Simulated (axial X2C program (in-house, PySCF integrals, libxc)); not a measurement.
Worked dissociation energy of SgN: PBE0, without spin–orbit coupling

All values were computed with an axial X2C code built on PySCF integrals. Spin-free means the one-electron spin-free X2C Hamiltonian. Basis: Sg dyall-cv3z [15s16p12d9f4g], N dyall-av3z [7s7p3d2f] (cores contracted in-house); Gaussian nuclei, density fitting, unrestricted open shells. Masses: Sg 269 u (mass number), N 14.003 u.

Molecular state: M_S = 1/2, Λ = 2 (beyond evenly filled blocks: δ+α).

```
E(Sg) (2M_S = 4, M_L = 0) : -40533.352122 hartree
E(N) (2M_S = 3, M_L = 0)  : -54.576345 hartree
E(SgN) at Re              : -40588.159583 hartree
ωe                        : 1175.7 cm⁻¹
```

Work out De and D0.

De = -40533.352122 + (-54.576345) − (-40588.159583) = 0.23112 hartree = 6.289 eV. The zero-point energy is ωe/2 = 588 cm⁻¹ = 0.073 eV, so D0 = 6.216 eV.

The state is one determinant whose occupation by symmetry is held fixed; it was picked as the lowest of a PBE0 search that is not exhaustive. Dissociation energies refer to the lowest single-determinant-based atoms at the same level and basis. Without a current term, density functionals place determinants with orbital angular momentum somewhat too high.

Each atomic determinant is the lowest at this level and need not be a pure term. Totals compare only within one Hamiltonian and basis.

Run time: the run behind this (2 atoms in its input) took 7.6 s of wall time on one thread of Arm Neoverse V1. The host was shared, so the time is rough.
